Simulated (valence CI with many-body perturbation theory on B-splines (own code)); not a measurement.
Energy levels of Fr LV

Calculated by relativistic CI+MBPT: five valence electrons over a frozen Dirac-Fock core [Ar] 3d10, a basis of 9 s, 9 p, 8 d, 6 f, 3 g, 1 h functions for each j, with the one-electron correlation potential Σ1, the two-electron term Σ2, the three-electron term Σ3, Breit, model QED; selected CI, second order for the rest (own B-spline code, finite nucleus).

No measured spectrum was set against this ion. As an estimate, large intervals hold to a few tenths of a per cent, small ones and those within an open d or f shell to about a per cent. Among the levels kept, up to 340 cm⁻¹ of a level comes from second order outside the variational space, and about a tenth of that is noise between levels of different J, which matters for small intervals.

Levels 1 to 45 of 49, with energies above the lowest level, (4s^2 4p1/2^2 4p3/2) J=3/2. "Leading %" is the weight of the configuration and term that name the level; weights of strongly mixed levels are sums over their largest components and can fall short. In the jj column 3d3/2^4 stands for four electrons in 3d with j = 3/2. Lifetimes count E1, E2, E3, M1 and M2 decay at the calculated energies, and are blank where another channel may lead or the interval is too uncertain; long ones can be off by a factor of two.

```
No.  Configuration  Term    J  E (× 10³ cm⁻¹)  Leading %     Second component  Lifetime                     Leading jj
  1        4s2.4p3   2P°  3/2            0.00         48     27 % 4s2.4p3 2D°                4s^2 4p1/2^2 4p3/2 (99 %)
  2     4s2.4p2.4d    2D  3/2          1624.0         41   34 % 4s2.4p2.4d 4F   28.8 ps      4s^2 4p1/2^2 4d3/2 (99 %)
  3        4s2.4p3   4S°  3/2          1776.2         55     44 % 4s2.4p3 2D°   9.75 ns      4s^2 4p1/2 4p3/2^2 (99 %)
  4        4s2.4p3   2D°  5/2          1830.9         99                        38.9 ns      4s^2 4p1/2 4p3/2^2 (99 %)
  5        4s2.4p3   2P°  1/2          1901.2         99                        15.7 ns      4s^2 4p1/2 4p3/2^2 (99 %)
  6     4s2.4p2.4d    2D  5/2          2078.8         33   20 % 4s2.4p2.4d 4D   2.03 ps      4s^2 4p1/2^2 4d5/2 (98 %)
  7         4s.4p4    4P  5/2          2857.5         68       28 % 4s.4p4 2D   2.12 ps      4s 4p1/2^2 4p3/2^2 (95 %)
  8         4s.4p4    2S  1/2          3012.1         60       26 % 4s.4p4 4P    993 fs      4s 4p1/2^2 4p3/2^2 (94 %)
  9         4s.4p4    2P  3/2          3028.1         44       32 % 4s.4p4 2D    526 fs      4s 4p1/2^2 4p3/2^2 (90 %)
 10     4s2.4p2.4d    4F  5/2          3390.0         46   45 % 4s2.4p2.4d 2F   44.4 ps  4s^2 4p1/2 4p3/2 4d3/2 (98 %)
 11     4s2.4p2.4d    4F  3/2          3397.7         39   27 % 4s2.4p2.4d 4D   4.53 ps  4s^2 4p1/2 4p3/2 4d3/2 (98 %)
 12     4s2.4p2.4d    4D  1/2          3398.5         80   15 % 4s2.4p2.4d 2P   42.4 ps  4s^2 4p1/2 4p3/2 4d3/2 (99 %)
 13     4s2.4p2.4d    2G  7/2          3446.9         53   26 % 4s2.4p2.4d 2F    298 ps  4s^2 4p1/2 4p3/2 4d3/2 (98 %)
 14     4s2.4p2.4d    2D  5/2          3596.6         37   24 % 4s2.4p2.4d 2F    222 fs  4s^2 4p1/2 4p3/2 4d3/2 (95 %)
 15     4s2.4p2.4d    2D  3/2          3615.7         35   26 % 4s2.4p2.4d 2P    164 fs  4s^2 4p1/2 4p3/2 4d3/2 (91 %)
 16     4s2.4p2.4d    2P  1/2          3624.7         38   34 % 4s2.4p2.4d 4P    202 fs  4s^2 4p1/2 4p3/2 4d3/2 (95 %)
 17        4s2.4p3   2P°  3/2          3687.4         51     28 % 4s2.4p3 2D°   3.15 ns            4s^2 4p3/2^3 (99 %)
 18     4s2.4p2.4d    4D  7/2          3772.2         48   36 % 4s2.4p2.4d 4F    639 ps  4s^2 4p1/2 4p3/2 4d5/2 (99 %)
 19     4s2.4p2.4d    2G  9/2          3834.6         63   36 % 4s2.4p2.4d 4F    238 ns  4s^2 4p1/2 4p3/2 4d5/2 (99 %)
 20     4s2.4p2.4d    2P  3/2          3836.3         46   24 % 4s2.4p2.4d 4P   2.84 ps  4s^2 4p1/2 4p3/2 4d5/2 (97 %)
 21     4s2.4p2.4d    2F  5/2          3857.0         35   28 % 4s2.4p2.4d 2D   2.86 ps  4s^2 4p1/2 4p3/2 4d5/2 (97 %)
 22     4s2.4p2.4f   2F°  5/2          3869.3         39  30 % 4s2.4p2.4f 4G°   2.51 ps      4s^2 4p1/2^2 4f5/2 (97 %)
 23     4s2.4p2.4d    2D  5/2          3965.2         38   37 % 4s2.4p2.4d 4P    698 fs  4s^2 4p1/2 4p3/2 4d5/2 (95 %)
 24     4s2.4p2.4d    2F  7/2          3974.6         62   17 % 4s2.4p2.4d 4F    989 fs  4s^2 4p1/2 4p3/2 4d5/2 (97 %)
 25     4s2.4p2.4d    2D  3/2          4001.0         61   21 % 4s2.4p2.4d 2P   1.44 ps  4s^2 4p1/2 4p3/2 4d5/2 (98 %)
 26     4s2.4p2.4f   2F°  7/2          4005.5         35  17 % 4s2.4p2.4f 4F°   3.56 ps      4s^2 4p1/2^2 4f7/2 (97 %)
 27     4s2.4p2.4d    2P  1/2          4016.2         56   36 % 4s2.4p2.4d 2S   1.12 ps  4s^2 4p1/2 4p3/2 4d5/2 (97 %)
 28      4s.4p3.4d   4D°  5/2          4455.8         29   19 % 4s.4p3.4d 6D°   13.6 ps  4s 4p1/2^2 4p3/2 4d3/2 (96 %)
 29      4s.4p3.4d   4D°  3/2          4462.5         27   23 % 4s.4p3.4d 6D°   6.90 ps  4s 4p1/2^2 4p3/2 4d3/2 (97 %)
 30      4s.4p3.4d   4P°  1/2          4464.8         47   28 % 4s.4p3.4d 6D°   16.2 ps  4s 4p1/2^2 4p3/2 4d3/2 (97 %)
 31      4s.4p3.4d   4F°  7/2          4510.2         23   16 % 4s.4p3.4d 6D°   12.8 ps  4s 4p1/2^2 4p3/2 4d3/2 (92 %)
 32      4s.4p3.4d   2D°  3/2          4601.7         31   13 % 4s.4p3.4d 4F°    969 fs  4s 4p1/2^2 4p3/2 4d3/2 (89 %)
 33      4s.4p3.4d   4D°  1/2          4668.1         47   27 % 4s.4p3.4d 2P°    576 fs  4s 4p1/2^2 4p3/2 4d3/2 (95 %)
 34      4s.4p3.4d   2F°  5/2          4669.3         33   22 % 4s.4p3.4d 4G°    448 fs  4s 4p1/2^2 4p3/2 4d3/2 (93 %)
 35         4s.4p4    4P  3/2          4688.6         76       15 % 4s.4p4 2D    669 fs        4s 4p1/2 4p3/2^3 (94 %)
 36         4s.4p4    2D  5/2          4776.6         67       27 % 4s.4p4 4P    656 fs        4s 4p1/2 4p3/2^3 (93 %)
 37      4s.4p3.4d   4F°  9/2          4828.4         49   28 % 4s.4p3.4d 6D°   24.6 ps  4s 4p1/2^2 4p3/2 4d5/2 (98 %)
 38         4s.4p4    2P  1/2          4885.0         58       33 % 4s.4p4 4P    295 fs        4s 4p1/2 4p3/2^3 (92 %)
 39         4s.4p4    2P  3/2          4895.7         45       42 % 4s.4p4 2D    301 fs        4s 4p1/2 4p3/2^3 (91 %)
 40      4s.4p3.4d   4D°  5/2          4922.9         30   20 % 4s.4p3.4d 4P°   1.46 ps  4s 4p1/2^2 4p3/2 4d5/2 (96 %)
 41      4s.4p3.4d   2F°  7/2          4978.2         32   16 % 4s.4p3.4d 4D°   1.45 ps  4s 4p1/2^2 4p3/2 4d5/2 (91 %)
 42      4s.4p3.4d   2D°  3/2          4983.7         35   18 % 4s.4p3.4d 4D°   1.83 ps  4s 4p1/2^2 4p3/2 4d5/2 (90 %)
 43      4s.4p3.4d   4D°  7/2          5048.4         30   26 % 4s.4p3.4d 2F°    583 fs  4s 4p1/2^2 4p3/2 4d5/2 (92 %)
 44     4s2.4p.4d2   4G°  5/2          5056.7         50  34 % 4s2.4p.4d2 2F°    568 fs      4s^2 4p1/2 4d3/2^2 (94 %)
 45      4s.4p3.4d   2P°  1/2          5094.0         48   33 % 4s.4p3.4d 4D°   1.40 ps  4s 4p1/2^2 4p3/2 4d5/2 (96 %)
```

The ionisation energy to 4s2.4p2 3P_0 of the next ion comes out as 3259.4 eV (NIST: 3257 ± 5 eV (theoretical)). All 49 levels together are meant to be complete up to 5325.5 × 10³ cm⁻¹.

Time and hardware: the calculation behind this took 3.9 min on one thread of Arm Neoverse V1. The host was shared with other jobs.
